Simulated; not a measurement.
Reactions of CH5GeNOSi (`[GeH3][N]=C1O[SiH2]1`).

Computed with an electronic-structure code on PBE0-D4/def2-TZVP structures; ΔE is electronic, products minus reactants. CCSD(T)/CBS adds triple-zeta CCSD(T) − MP2 to the extrapolated MP2 energy (def2 sets, frozen cores). This one scheme is used for every species, atoms too. Double bonds are as drawn, so ΔE can hold a change between cis and trans. Functionals use def2-TZVPP. No spin–orbit coupling; open shells (•) take unrestricted orbitals. Spin–orbit coupling would lower the free atoms: a little for C, O, Si; clearly for Ge. Bonds to Br, Ge are less sure, by a few kJ/mol each and by 10 to 20 or more in all where they break to atoms, as the def2 sets lack core-valence functions. Scalar relativity is left out up to krypton. One conformer a species, not always the lowest.

```json
{"reaction": "`[GeH3]/[N]=C1\\O[SiH2]1` + `S[SiH2]Cl` → `Cl[SiH2][S][GeH3]` + `N=C1O[SiH2]1`", "HF/CBS(def2) (kJ/mol)": "-32", "ωB97M-V (kJ/mol)": "-37"}
{"reaction": "`[GeH3]/[N]=C1\\O[SiH2]1` + `C[SiH3]` → `C[SiH2][GeH3]` + `N=C1O[SiH2]1`", "HF/CBS(def2) (kJ/mol)": "9", "ωB97M-V (kJ/mol)": "-5"}
{"reaction": "`[GeH3]/[N]=C1\\O[SiH2]1` + `NCS` → `NC[S][GeH3]` + `N=C1O[SiH2]1`", "HF/CBS(def2) (kJ/mol)": "-36", "ωB97M-V (kJ/mol)": "-46"}
{"reaction": "`[GeH3]/[N]=C1\\O[SiH2]1` + `OCBCl` → `ClBC[O][GeH3]` + `N=C1O[SiH2]1`", "HF/CBS(def2) (kJ/mol)": "-12", "ωB97M-V (kJ/mol)": "-3"}
{"reaction": "`[GeH3]/[N]=C1\\O[SiH2]1` + `BN` → `B[NH][GeH3]` + `N=C1O[SiH2]1`", "HF/CBS(def2) (kJ/mol)": "10", "ωB97M-V (kJ/mol)": "13"}
{"reaction": "`[GeH3]/[N]=C1\\O[SiH2]1` + HBr → `[GeH3][Br]` + `N=C1O[SiH2]1`", "HF/CBS(def2) (kJ/mol)": "-82", "ωB97M-V (kJ/mol)": "-71"}
{"reaction": "`[GeH3]/[N]=C1\\O[SiH2]1` → `N=C1O[SiH2]1` + `[GeH2]`", "HF/CBS(def2) (kJ/mol)": "156", "ωB97M-V (kJ/mol)": "170"}
{"reaction": "`[GeH3]/[N]=C1\\O[SiH2]1` → C• + Ge• + 5 H• + N• + O• + Si•", "HF/CBS(def2) (kJ/mol)": "2238", "ωB97M-V (kJ/mol)": "3379"}
```

Give the CCSD(T)/CBS values in the same order. (Estimate.)

The program gave: -36, -4, -42, 0, 13, -65, 182, 3379 kJ/mol.

Largest T1 diagnostic: 0.017, for `N=C1O[SiH2]1`.

Wall-clock times of runs on species here (2 to 11 atoms): PBE0-D4/def2-TZVPP single point (15 runs), 0.5 to 4 s each; B97M-V/def2-TZVPP single point (14 runs), 1.4 to 10 s each; wB97M-V/def2-TZVPP single point (15 runs), 1.5 to 15 s each; PBE0-D4/def2-TZVP relaxation (15 runs), 2.5 to 62 s each; CCSD(T)/def2-TZVPP single point (15 runs), 0.89 s to 4.2 min each; PBE0-D4/def2-TZVP vibrational analysis (14 runs), 3 s to 3.2 min each. They ran on 2 to 4 threads of various AMD EPYC, Arm Neoverse and Intel Xeon processors (where recorded). Some hosts were shared with other jobs. The program was a development build.
